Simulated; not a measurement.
Species: the uranium ion U5+. Configuration: [Rn] 5f1.

Calculated with a radial shooting solver on a logarithmic mesh with Libxc functionals: scalar-relativistic Kohn-Sham, LDA (Slater exchange, Perdew-Wang correlation), spin-polarised, spherical densities, finite nucleus; open shells are filled with parallel spins first (spin-orbit coupling, left out, can overturn this in heavy ions); Fermi nuclear charge, rms radius 5.8571 fm.

Energy parts (hartree):
total: -27943.1688
kinetic: 32806.2682
electron-nucleus: -70519.7550
Hartree: 10226.1788
exchange-correlation: -455.8608

Orbitals (lengths in bohr, moments of r in powers of bohr; r(max) is where P^2 peaks; r(90%) holds 90 % of the orbital's charge):
orbital  occ.  eigenvalue (hartree)      <r^2>  r(90%)    r(max)       <r^4>
1s up       1             -4258.893  0.0002623  0.0253  0.008138   1.965e-07
1s down     1             -4258.893  0.0002623  0.0253  0.008138   1.965e-07
2s up       1             -798.1744   0.003918  0.0896   0.04835  0.00002691
2s down     1             -798.1742   0.003918  0.0896   0.04835  0.00002691
2p up       3             -664.2928   0.003498  0.0874   0.04128  0.00002443
2p down     3             -664.2926   0.003498  0.0874   0.04128  0.00002443
3s up       1             -203.1165    0.02509   0.217    0.1368   0.0009493
3s down     1             -203.1127    0.02509   0.217    0.1368   0.0009493
3p up       3             -165.9289    0.02687   0.228    0.1395    0.001130
3p down     3             -165.9249    0.02687   0.228    0.1395    0.001130
3d up       5             -133.4800    0.02237   0.214    0.1140   0.0008717
3d down     5             -133.4768    0.02237   0.214    0.1140   0.0008717
4s up       1             -53.28730     0.1159   0.458    0.3046     0.01921
4s down     1             -53.28437     0.1159   0.458    0.3046     0.01921
4p up       3             -41.12695     0.1352   0.498    0.3255     0.02666
4p down     3             -41.12425     0.1352   0.498    0.3255     0.02665
4d up       5             -28.84227     0.1476   0.530    0.3286     0.03351
4d down     5             -28.83931     0.1476   0.530    0.3286     0.03350
4f up       7             -15.81517     0.1472   0.549    0.2851     0.03866
4f down     7             -15.81099     0.1471   0.549    0.2851     0.03862
5s up       1             -13.47203     0.4958   0.940    0.6327      0.3442
5s down     1             -13.45824     0.4954   0.939    0.6325      0.3435
5p up       3              -9.68862     0.6292    1.06    0.7027      0.5639
5p down     3              -9.67101     0.6285    1.06    0.7024      0.5627
5d up       5              -5.68888     0.8684    1.27    0.7942       1.128
5d down     5              -5.66747     0.8675    1.27    0.7937       1.127
5f up       1              -2.04911      1.857    1.94     1.021       6.031
5f down     0              -2.02688      1.869    1.95     1.021       6.133
6s up       1              -3.65659      2.229    1.99     1.324       6.933
6s down     1              -3.63542      2.236    2.00     1.325       6.980
6p up       3              -2.65238      3.122    2.37     1.549       13.73
6p down     3              -2.63581      3.137    2.37     1.551       13.87

The highest occupied level is 5f up at -55.759 eV. For comparison, the ionisation energy in NIST's Atomic Spectra Database is 62 eV (semi-empirical). In exact Kohn-Sham theory the highest level is minus the ionisation energy, but local and semilocal functionals leave it too shallow, through self-interaction and a potential that decays too fast; potentials with the right tail come closer. Spin moment in Bohr magnetons: 1. The spin density at the nucleus is -3.030 e/bohr^3 (1s 0.009, 2s -0.419, 3s -1.954, 4s 1.496, 5s -9.337, 6s 7.175). The density falls to 0.001 e/bohr^3 at r = 3.29 bohr.

Run time: the run behind this took 0.28 s of wall time on one thread (processor not recorded).
